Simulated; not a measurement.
No X, 93 electrons, occupied as [Hg] 5f(5/2: 6, 7/2: 2) 6p(1/2: 2, 3/2: 3) (not the ground configuration). All-electron calculation, Dirac Kohn-Sham, relativistic LDA (MacDonald-Vosko exchange, VWN5 correlation), spin-unpolarised, spherical densities, finite nucleus; Fermi nuclear charge, rms radius 5.9 fm (estimated from 0.836 A^(1/3) + 0.57 fm). Program: a radial shooting solver on a logarithmic mesh with Libxc functionals.

Spin-orbit splittings of the eigenvalues, e(l+1/2) - e(l-1/2), with zeta = 2 splitting/(2l+1) and mean radii in bohr:

shell,occ.,splitting (eV),zeta (eV),<r> j=l-1/2,<r> j=l+1/2
2p,6,6371,4247,0.03829,0.04991
3p,6,1509,1006,0.1174,0.1381
3d,10,287.5,115.0,0.1183,0.1242
4p,6,414.4,276.2,0.2675,0.3068
4d,10,73.21,29.28,0.2995,0.3107
4f,14,20.70,5.915,0.2920,0.2972
5p,6,111.4,74.25,0.5598,0.6391
5d,10,16.92,6.768,0.6882,0.7134
5f,8,3.155,0.9014,0.8683,0.8842
6p,5,24.85,16.57,1.190,1.353

The run behind this took 0.14 s of wall time on one thread (processor not recorded).
